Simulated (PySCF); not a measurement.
The same groups moved round the core (silole methyl). Isolated molecules, 0 K electronic values unless said otherwise. Strings in code marks are SMILES.

Computed with PySCF 2.14.0 with PBE-D3(BJ)/def2-TZVP // PBE0-D3(BJ)/def2-TZVP. 

```
species              LUMO (eV)  HOMO (eV)
-------------------  ---------  ---------
`CC1=CC=C[SiH2]1`        -2.28      -5.53
`C1=C(C)C=C[SiH2]1`      -2.26      -5.67
`C[SiH]1C=CC=C1`         -2.32      -5.68
```
